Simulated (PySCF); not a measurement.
Isomers of C12H8, mass 152.063 u with the commonest isotopes. Theory: PBE0/pcSseg-1 in PySCF (dipole) on a GFN2-xTB geometry, gas phase. One conformer each, none proved a minimum here; rigid rotors.

Task: Order these by rotational constant B, largest first.
A. `[CH:1]#[C:2]/[CH:3]=[C:4](\[C:5]#[CH:6])[c:7]1[cH:8][cH:9][cH:10][cH:11][cH:12]1` with C3–C4–C7–C8 151°
B. `C#Cc1ccc2cccc-2cc1`
C. acenaphthylene (`C1=Cc2cccc3cccc1c23`)
D. `C#Cc1ccc2cccccc1-2`
E. `C#Cc1cccc2c1C=CC2=C`
F. `C1=CC=C2C(=C1)C1=CC=CC=C21` (biphenylene)

Result: C (1234 MHz), E (831.1 MHz), D (788.6 MHz), F (685.8 MHz), B (600.9 MHz), A (568.4 MHz).

Task: Order these by rotational constant A, largest first.
A. `C#Cc1cccc2cccc-2c1`
B. `[CH:1]#[C:2]/[CH:3]=[C:4](\[C:5]#[CH:6])[c:7]1[cH:8][cH:9][cH:10][cH:11][cH:12]1` with C3–C4–C7–C8 151°
C. `C#Cc1ccc2cccc-2cc1`
D. acenaphthylene, `C1=Cc2cccc3cccc1c23`
E. `C(#C)c1ccc2-c1ccccc2`
F. `C#CC1=C2C=CC(=C)C2=CC=C1`

Result: C (2879 MHz), B (2165 MHz), A (2044 MHz), E (1831 MHz), F (1760 MHz), D (1536 MHz).

Task: Order these by rotational constant C, largest first.
A. `C(c1ccc2-c(cc1)ccc2)#C`
B. `C#Cc1cccc2cccc-2c1`
C. `[CH:1]#[C:2]/[CH:3]=[C:4](\[C:5]#[CH:6])[c:7]1[cH:8][cH:9][cH:10][cH:11][cH:12]1` with C3–C4–C7–C8 151°
D. acenaphthylene (`C1=CC2=CC=CC3=C2C(=C1)C=C3`)
E. `C#Cc1cccc2c1C=CC2=C`
F. biphenylene (`c1ccc2c(c1)-c1ccccc1-2`)

Result: D (684.4 MHz), E (564.5 MHz), F (552.2 MHz), B (521.0 MHz), A (497.1 MHz), C (461.2 MHz).

```
                SMILES  point group  Ia (u·Å²)  Ib (u·Å²)  Ic (u·Å²)      κ  μa (D)  μb (D)  μc (D)
    C#Cc1ccc2cccc-2cc1          C2v     175.56     841.02    1016.58  -0.91    0.60    0.00    0.00
c1ccc2c(c1)-c1ccccc1-2          D2h     178.30     736.91     915.21  -0.88    0.00    0.00    0.01
 C#C/C=C(\C#C)c1ccccc1           C1     233.43     889.06    1095.88  -0.87    0.69    0.15    0.02
    C#Cc1cccc2cccc-2c1           Cs     247.26     722.81     970.07  -0.77    0.00    0.70    0.00
    C#Cc1ccc2cccccc1-2           Cs     275.97     640.85     916.82  -0.63    2.11    0.27    0.00
   C#Cc1cccc2c1C=CC2=C           Cs     287.16     608.05     895.22  -0.55    1.25    0.14    0.00
   C1=Cc2cccc3cccc1c23          C2v     328.99     409.45     738.44   0.29    0.00    0.37    0.01
```

Run times: 7 timed runs behind this (PBE0/pcSseg-1 NMR shielding; inputs of 20 atoms) took 54 to 61 s of wall time each (median 58 s), on one thread of Arm Neoverse V1 or Intel Xeon Platinum 8488C (where recorded). Some hosts were shared with other jobs, which can slow a run.
